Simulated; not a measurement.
PBE against PBE0 for HfC. Each level is taken at its own relaxed geometries (where no basis is named, def2-TZVP with def2 ECPs; DFT functionals carry a dispersion term only where D3 is named).

The structure compared is the lowest at PBE0 among those that both levels reach and that pass the checks made (modes over 15 cm⁻¹, clear bonding, no singlet with degenerate open orbitals and, where defined, T1 under 0.022 for singlets or 0.03 for open shells and <S²> within 0.1 of the pure value). Its geometry at PBE0:

```xyz
2

Hf    -0.0164    -0.0116    -0.8990
C      0.0164     0.0116     0.8990
```
Charge 0, spin multiplicity 3.

```json
[
 {"quantity": "quintet above triplet (kcal/mol)", "PBE": "19.1", "r2SCAN": "-", "PBE0": "17.4", "PBE − PBE0": "+1.7"},
 {"quantity": "mean C–Hf bond of the triplet (Å)", "PBE": "1.816", "r2SCAN": "1.806", "PBE0": "1.798", "PBE − PBE0": "+0.018"},
 {"quantity": "highest mode of the triplet (cm⁻¹)", "PBE": "918", "r2SCAN": "941", "PBE0": "959", "PBE − PBE0": "-40"}
]
```

A dash: that level gave no like point that passes the checks.

Energy differences are electronic, without zero-point terms. Open shells are unrestricted. Multiplicity 1 is left out (<S²> = 0.966 at PBE0). The multiplicity alone is fixed; the levels may sit in different spatial states. CCSD(T) was run as well and its T1 diagnostic is 0.056 or more at all its ends: a warning sign that the checks above can't see in DFT.

PBE0 is itself an approximate functional, so these are differences between two approximations. Differences are taken before rounding.
Like structures have the same bonds, angles within 12° and torsions within 30°; open shells and d-metal species must also agree within 0.045 Å and 12 % in the top mode, and such a diatomic may not be both longer by over 0.015 Å and stiffer by over 3 % at one level, to screen out the grossest mismatches of electronic state.
Spin–orbit coupling is left out, which matters for heavy atoms.
Bonds are judged by distance (1.2 times the sum of covalent radii, 1.32 for bridging hydrogen, 1.5 where pieces are held stiffly; atoms across a flat four-ring of two O, N, S or halogen bridges, and doubly bridged s-block atoms, are not joined).
